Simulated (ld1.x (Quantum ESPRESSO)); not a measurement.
## Pseudopotential generation for platinum (Pt): TM semilocal, PW91, scalar-relativistic.

| Quantity | Value |
| --- | --- |
| Element | Pt |
| Generator | ld1.x (Quantum ESPRESSO) 7.5 |
| Type | norm-conserving Troullier–Martins (semilocal form) |
| Functional | PW91 |
| Relativity | scalar-relativistic |
| Frozen core | [Xe] 4f14 |
| Valence charge | 10 |
| Reference configuration | 5d9 6s1 6p0 |
| Partial waves | 6s (bound): rc 2.35 bohr; 5d (bound): rc 1.30 bohr; 6p (bound, empty): rc 2.55 bohr |
| Local potential | the p channel |
| Core correction | Bessel-smoothed model core, default radius (core density twice the valence density) |

All-electron outer shells of the reference configuration (PW91, scalar-relativistic, ld1.x):

```csv
shell,level (eV),outermost node (bohr),outermost maximum (bohr)
4f,-70.18,–,0.38
5p,-56.09,0.53,0.98
5d,-6.20,0.57,1.26
6s,-5.73,1.14,2.38
6p,-0.91,1.36,3.69
```

Calculated quality:

```json
{"Cutoffs needed": "45 Ry and 80 Ry (the cutoffs (Ry, on a coarse ladder) from which the occupation-weighted sum of valence levels, in a spherical-Bessel basis at the reference potential, stays within 10 and 1 mRy of its value at 400 Ry)", "Ghost test": "no extra level below or beside the all-electron valence levels (s, d, p tested); the semilocal form is local in each channel, so this says nothing of the separable form that plane-wave codes build from it (spherical-Bessel basis up to 400 Ry, 20 bohr box)", "Largest excitation error": "-532 meV (all-electron minus pseudo) for 5d6 6s0 6p0, out of 7 test configurations"}
```

Generation and tests took about 2.2 s on one core of a shared server CPU.
